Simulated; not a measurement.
**Molecular dynamics of C$_{3}$H$_{11}$ClSi**

input.yaml

```yaml
crystal:
  periodic: [false, false, false]
  atoms:
    - { symbol: Si, position_ang: [0.4447, -0.1725, -0.4928] }
    - { symbol: Cl, position_ang: [1.6222, 1.871, -1.3083] }
    - { symbol: C, position_ang: [-0.2569, -1.7406, 0.3858] }
    - { symbol: C, position_ang: [-1.0859, 0.4289, -1.4468] }
    - { symbol: H, position_ang: [1.6764, -0.7435, -1.0255] }
    - { symbol: H, position_ang: [1.0884, 1.4943, 0.3191] }
    - { symbol: C, position_ang: [0.5354, 0.8581, 1.4241] }
    - { symbol: H, position_ang: [0.4675, -2.2046, 1.0488] }
    - { symbol: H, position_ang: [-0.5216, -2.4901, -0.3552] }
    - { symbol: H, position_ang: [-1.1519, -1.5506, 0.9703] }
    - { symbol: H, position_ang: [-2.0031, 0.195, -0.9139] }
    - { symbol: H, position_ang: [-1.0685, 1.4916, -1.6546] }
    - { symbol: H, position_ang: [-1.1309, -0.0855, -2.4013] }
    - { symbol: H, position_ang: [0.8456, 1.7854, 1.9208] }
    - { symbol: H, position_ang: [1.068, 0.0689, 1.9328] }
    - { symbol: H, position_ang: [-0.5295, 0.7941, 1.5969] }
magnetization:
  spin_polarized: true
basis:
  gaussian: { orbitals: STO-3G }
hamiltonian:
  xc: b3lyp
  dispersion: d4
md:
  timestep: 0.5
  n_steps: 150
  ensemble: nve
  temperature: 600.0
  initial_velocities: maxwell_boltzmann
  seed: 339711
```

Command:

```bash
$ dft run input.yaml --threads 1 --pin off --max-ram 2048MiB --backend cpu --events-out ev --progress --plain --runs-dir out
```

It starts from a rough guess of a transition structure, not a stationary point.

Output, in part (step lines, the closing report, with atoms numbered from 0):

```
md step     0: t =     0.00 fs  T =   600.0 K  F+E_penalty+E_count = -23423.59743543 eV  E_kin = 1.085784 eV  conserved = -23422.51165144 eV  (23 SCF iters)
[... lines left out ...]
Total energy: -23425.04556347 eV, -860.8545463914 hartree
Atom 0 at    -0.064686    -0.721920     0.025226 Å, force     2.234102    -0.245527    -1.741071 eV/Å
Atom 1 at     2.167693     2.829871    -1.668753 Å, force    -0.167411    -0.814800    -2.113581 eV/Å
Atom 2 at    -0.596798    -2.447985     0.447028 Å, force     1.454133    -0.222424     1.437567 eV/Å
Atom 3 at    -1.027580     0.204377    -1.233876 Å, force    -0.785236     0.042782    -2.332444 eV/Å
Atom 4 at     1.191812    -0.855996    -0.688517 Å, force    -0.037232    -0.592476     0.010480 eV/Å
Atom 5 at     2.094516     2.338104    -3.004203 Å, force     0.119594     0.774668     2.137889 eV/Å
Atom 6 at     0.383626     0.454311     1.310530 Å, force     0.134056     1.164602     0.680495 eV/Å
Atom 7 at     0.247315    -2.914937     1.075567 Å, force    -1.322552     0.442851    -1.382850 eV/Å
Atom 8 at    -0.652451    -2.884155    -0.551589 Å, force    -0.204117    -1.012784     0.180629 eV/Å
Atom 9 at    -1.514090    -2.598710     1.028313 Å, force    -0.199995     0.170564    -0.359696 eV/Å
Atom 10 at    -2.109074     0.205261    -1.010755 Å, force     0.211520     1.219747     0.357135 eV/Å
Atom 11 at    -0.524884     1.249998    -1.452660 Å, force    -1.654505    -2.403697     0.414539 eV/Å
Atom 12 at    -1.066862    -0.445130    -2.171104 Å, force     0.739754     1.222667     0.769672 eV/Å
Atom 13 at     1.354438     0.211955     1.828624 Å, force    -1.475956     0.455665    -0.023501 eV/Å
Atom 14 at    -0.531731     0.500005     1.894116 Å, force     0.394492     0.271542     1.614816 eV/Å
Atom 15 at     0.423418     1.450114     0.820317 Å, force     0.559352    -0.473381     0.349921 eV/Å
Dipole moment:    -0.133466    -0.178493    -0.268600 e Å
```

The steps, from the saved trajectory:

```
time (fs)  T (K)  potential energy less start (eV)  conserved less start (meV/atom)
      0.0    600                             0.000                             0.00
      2.5    355                             0.451                             0.43
      5.0    388                             0.388                             0.25
      7.5    485                             0.212                             0.29
     10.0    623                            -0.038                             0.22
     12.5    830                            -0.415                             0.10
     15.0    825                            -0.402                             0.30
     17.5    965                            -0.656                             0.31
     20.0   1192                            -1.072                            -0.05
     22.5   1043                            -0.797                             0.35
     25.0   1182                            -1.050                             0.13
     27.5   1167                            -1.019                             0.41
     30.0   1510                            -1.646                            -0.03
     32.5   1408                            -1.456                             0.38
     35.0   1546                            -1.711                             0.11
     37.5   1590                            -1.788                             0.25
     40.0   1655                            -1.906                             0.21
     42.5   1650                            -1.899                             0.05
     45.0   1431                            -1.496                             0.41
     47.5   1533                            -1.686                             0.14
     50.0   1473                            -1.576                             0.24
     52.5   1470                            -1.571                             0.20
     55.0   1422                            -1.481                             0.34
     57.5   1590                            -1.791                             0.00
     60.0   1479                            -1.586                             0.30
     62.5   1451                            -1.537                             0.20
     65.0   1473                            -1.576                             0.24
     67.5   1646                            -1.890                             0.15
     70.0   1633                            -1.868                             0.15
     72.5   1385                            -1.415                             0.29
     75.0   1402                            -1.448                             0.27
```

All steps were run. The conserved energy stayed within 0.49 meV per atom of its start (net change 0.27 meV per atom), so the integration is sound. The system heated up, since it started high on the potential surface and ran downhill. A run of 0.075 ps of so small a system gives no equilibrium averages. The orbitals stay closed-shell, which can raise the energy where a bond breaks towards radicals; this wasn't checked here. Limits of this set-up: minimal basis.

The step under study would form Si1–C7, Cl2–H6 and break Si1–Cl2, H6–C7. These pairs go: Si1–C7 2.18 → 1.80 Å, Cl2–H6 1.75 → 1.42 Å, Si1–Cl2 2.50 → 4.52 Å, H6–C7 1.39 → 5.01 Å. In the last frame they stand as after the step (other bonds may differ from the relaxed reactants and products). It ends as C3H10Si + ClH. Pairs count as bonded within 1.25 times the sum of covalent radii (0.12 Å more for H–H).

Last frame:

```xyz
16
Properties=species:S:1:pos:R:3
Si -0.065 -0.722 0.025
Cl 2.168 2.830 -1.669
C -0.597 -2.448 0.447
C -1.028 0.204 -1.234
H 1.192 -0.856 -0.689
H 2.095 2.338 -3.004
C 0.384 0.454 1.310
H 0.247 -2.915 1.076
H -0.652 -2.884 -0.552
H -1.514 -2.599 1.028
H -2.109 0.205 -1.011
H -0.525 1.250 -1.453
H -1.067 -0.445 -2.171
H 1.354 0.212 1.829
H -0.532 0.500 1.894
H 0.423 1.450 0.820
```

Run time: 11 min on 1 thread of Arm Neoverse V2, with other jobs on the host, peak memory 0.17 GiB.
